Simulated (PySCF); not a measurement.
Compound: SiMeF3, CH3F3Si.
Geometry (PBE0-D3(BJ)/def2-SVP, Å), atoms numbered from 1 in this order:
```xyz
8
CH3F3Si angstrom
Si    -0.130    0.012   -0.825
C      0.154   -0.014    0.984
H     -0.802    0.017    1.528
H      0.757    0.853    1.291
H      0.689   -0.930    1.276
F      1.247   -0.007   -1.647
F     -0.930    1.322   -1.290
F     -0.984   -1.253   -1.317
```

The closed-shell ground state was solved at several levels (PySCF, density fitting, gas phase, non-relativistic).

```csv
level,basis functions,total energy (Eh),HOMO (eV),LUMO (eV),gap (eV),dipole (D)
CAM-B3LYP/def2-SVPD,137,-628.7338,-12.13,0.70,12.83,2.74
PBE0/pcSseg-1,107,-628.6521,-10.62,0.88,11.50,2.66
```

(1) Estimate the row for B3LYP/pcSseg-1, a basis of 107 functions; the other rows only guide the guess.

(2) Over all these levels, which gives the widest orbital gap and which the narrowest?

(3) How far do the dipole and the HOMO energy spread over the levels?

## Answers

(1) Total energy -629.1348 Eh, HOMO -10.35 eV, LUMO 0.51 eV, gap 10.86 eV, dipole 2.62 D.

(2) CAM-B3LYP/def2-SVPD (range-separated hybrid) has the widest, 12.83 eV, and B3LYP/pcSseg-1 (global hybrid, 20 % exact exchange) the narrowest, 10.86 eV. Functional and basis both differ between the two, so the spread mixes both effects.

(3) The dipole runs from 2.62 to 2.74 D (mean 2.67 D) and the HOMO from -12.13 to -10.35 eV.

Wall times with 8 atoms in the input: B3LYP/pcSseg-1 NMR shielding, 5.7 s; PBE0/pcSseg-1 NMR shielding, 7 s; TDDFT CAM-B3LYP/def2-SVPD, 17 s. They ran on one thread (processor not recorded). Each time covers all that its run computed.
